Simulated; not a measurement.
`C[Te][SiH](N)F` + `CS[SiH](N)F` → `N[Si@@H](F)S[Si@@H](N)F` + `C[Te]C`  (redistribution)

Program: an electronic-structure code. Geometries: PBE0-D4/def2-TZVP. ΔE: electronic, gas phase. CCSD(T)/CBS adds triple-zeta CCSD(T) − MP2 to the extrapolated MP2 energy (def2 sets, frozen cores). Functionals use def2-TZVPP. B3LYP here is the variant with VWN-RPA as its local correlation; programs differ in this. def2 core potentials past Kr. For Te outer-core shells are correlated without core-valence functions, which leaves a few kJ/mol of doubt a bond. One conformer a species, not always the lowest.

| level | ΔE (kJ/mol) | difference from CCSD(T)/CBS |
| --- | --- | --- |
| PBE-D4 | -33.7 | 8.2 |
| r2SCAN-D4 | -39.5 | 2.4 |
| PBE0-D4 | -35.1 | 6.8 |
| B3LYP-D4 | -38.3 | 3.6 |
| B2PLYP | -40.4 | 1.5 |
| PBE | -33.1 | 8.8 |
| PBE0 | -34.7 | 7.2 |
| B3LYP | -37.5 | 4.4 |
| HF/def2-TZVPP | -40.5 | 1.4 |
| MP2/def2-TZVPP | -44.3 | -2.4 |
| CCSD(T)/def2-TZVPP | -43.6 | -1.7 |
| MP2/def2-QZVPP | -43.4 | -1.5 |
| SCS-MP2/def2-QZVPP | -43.4 | -1.5 |
| HF/CBS(def2) | -40.9 | 1.0 |
| MP2/CBS(def2) | -42.5 | -0.6 |
| CCSD/CBS(def2) | -41.8 | 0.1 |
| CCSD(T)/CBS | -41.9 | 0 |

Largest T1 diagnostic among the species: 0.011.

In def2-TZVPP, CCSD(T) changes the Hartree–Fock value by −3.1 kJ/mol (the triples alone add −0.1 kJ/mol) and MP2 changes it by −3.8 kJ/mol.

CCSD(T)/CBS has its own doubt, a few kJ/mol and more with outer-core shells, so smaller differences from it don't rank the levels.

Wall times of runs on species here (9 to 13 atoms): PBE-D4/def2-TZVPP single point (4 runs), 2.9 to 17 s each on 2 to 4 threads, plus one NVIDIA H100 GPU for one of the runs; PBE0-D4/def2-TZVP vibrational analysis (2 runs), 3.3 to 3.5 min each on 2 threads, plus one NVIDIA H100 GPU for one of the runs. They ran on AMD EPYC 7R13 or Arm Neoverse V1 (where recorded). Some hosts and some GPUs were shared, and the program was a development build.
